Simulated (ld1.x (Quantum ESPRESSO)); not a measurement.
**Logarithmic derivatives: Zr (Z = 40), ultrasoft**

| Item | Value |
| --- | --- |
| Element | zirconium (Zr) |
| Generator | ld1.x (Quantum ESPRESSO) 7.5 |
| Type | ultrasoft |
| Functional | PBE |
| Relativity | scalar-relativistic |
| Frozen core | [Ar] 3d10 |
| Valence charge | 12 |
| Reference configuration | 4s2 4p6 4d2 5s0 5p0 (charge +2) |
| Partial waves | 4s (bound): rcut 1.55, rcutus 1.90 bohr; 5s (bound, empty): rcut 1.55, rcutus 1.90 bohr; 4p (bound): rcut 1.90, rcutus 2.00 bohr; 5p (bound, empty): rcut 1.90, rcutus 2.00 bohr; 4d (bound): rcut 1.60, rcutus 1.70 bohr; 4d channel at 0.25 Ry: rcut 1.60, rcutus 1.70 bohr; 4f channel at 0.3 Ry: rcut 1.15, rcutus 1.55 bohr |
| Local potential | all-electron potential smoothed inside 1.55 bohr (lloc = -1) |
| Core correction | Bessel-smoothed model core inside 1.05 bohr |
| Augmentation charge | PSQ, inside the norm-conserving radii |

The phase is arctan(r·u′/u) with u = r·R(r), unwrapped; energies in Ry, scanned from -7 to 5 Ry. A pole is an energy at which the radial function vanishes at the test radius. The pseudo phase is shifted by a multiple of π to meet the all-electron one at the reference energy, and phase errors are pseudo minus all-electron; the curves can meet again beyond the range given. Levels narrower than the energy grid can be missing from the lists of poles.

```
channel  radius (bohr)  reference energy (Ry)  poles, all-electron  poles, pseudo  unbroken range about the reference energy with phases within 0.05 rad  phase error 1 Ry above the reference energy (rad)
      s           2.21                  -1.18                -4.77          -4.77                                                        the whole range                                             +0.002
      p           2.21                  -0.86                -2.90          -2.90                                                        the whole range                                             +0.001
      d           2.21                  -1.27                 0.12           0.12                                                              below 4.0                                             +0.000
      f           2.21                   0.30                 3.17           3.20                                                        the whole range                                             +0.002
```

The ghost test of this file was not conclusive. Its overlap operator is not positive definite in a basis up to 400 Ry (lowest eigenvalue s -0.01), so the file is unfit for use: the generalised eigenproblem breaks down once the basis is large enough, and its test numbers describe a broken file.

Phases in the s channel:

```tsv
E (Ry)	all-electron	pseudo
-7.00	1.317	1.317
-6.74	1.300	1.300
-6.48	1.276	1.276
-6.22	1.242	1.242
-5.96	1.184	1.184
-5.70	1.060	1.060
-5.44	0.609	0.609
-5.18	-1.011	-1.011
-4.92	-1.483	-1.482
-4.66	-1.611	-1.611
-4.40	-1.673	-1.673
-4.14	-1.713	-1.713
-3.88	-1.742	-1.742
-3.62	-1.767	-1.767
-3.36	-1.790	-1.790
-3.10	-1.813	-1.812
-2.84	-1.836	-1.836
-2.58	-1.861	-1.861
-2.32	-1.888	-1.888
-2.06	-1.920	-1.920
-1.80	-1.958	-1.958
-1.54	-2.003	-2.003
-1.28	-2.061	-2.061
-1.02	-2.136	-2.136
-0.76	-2.238	-2.238
-0.50	-2.380	-2.380
-0.24	-2.585	-2.583
0.02	-2.875	-2.870
0.28	-3.238	-3.229
0.54	-3.599	-3.587
0.80	-3.884	-3.872
1.06	-4.085	-4.074
1.32	-4.225	-4.214
1.58	-4.324	-4.314
1.84	-4.398	-4.387
2.10	-4.454	-4.443
2.36	-4.498	-4.488
2.62	-4.534	-4.523
2.88	-4.564	-4.553
3.14	-4.589	-4.578
3.40	-4.610	-4.599
3.66	-4.629	-4.617
3.92	-4.646	-4.634
4.18	-4.661	-4.648
4.44	-4.675	-4.661
4.70	-4.688	-4.673
4.96	-4.699	-4.684
```

Cost: the calculation behind this took 1.3 s of wall time on one thread (processor not recorded).
